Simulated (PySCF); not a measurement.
**C₆ coefficients of unlike pairs at PBE0**

Calculated with PySCF 2.14 from the dipole response of each species, C₆(A,B) = (3/π) ∫ α_A(iu) α_B(iu) du, in atomic units, from isotropic polarisabilities. For ions this is the dispersion term alone; charge-induced terms of lower order in 1/R come first.

| species | configuration | basis | relativity | α (bohr³) | C₆ (like pair) |
| --- | --- | --- | --- | --- | --- |
| B | [He] 2s2 2p1 (2P) | x2c-TZVPPall with one added diffuse shell each of s, p, d type (6s4p3d1f) | spin-free X2C | 22.48 | 109.5 |
| C(2+) | [He] 2s2 (1S) | aug-cc-pVDZ-DK (4s3p2d) | spin-free X2C | 4.313 | 6.645 |
| Rn | [Rn] (1S) | aug-cc-pwCVTZ-DK3 (11s10p8d5f1g) | spin-free X2C | 34.00 | 419.7 |
| Ta | [Xe] 4f14 5d3 6s2 (4F) | def2-TZVPPD with the def2 core potential (60 electrons) (6s5p3d2f1g) | core potential | 84.46 | 1055 |

**Question.** Estimate C₆ for Ta with B.

**Answer.** The integral gives 335.8. The combination rule 2 C_A C_B / (C_A α_B/α_A + C_B α_A/α_B) gives 333.8 and the geometric mean 339.9.

No spin-orbit coupling is included.

The other pairs:

| pair | C₆ |
| --- | --- |
| Rn, B | 207.4 |
| Ta, Rn | 621.4 |
| Rn, C(2+) | 52.69 |
| C(2+), B | 26.30 |
| Ta, C(2+) | 78.68 |
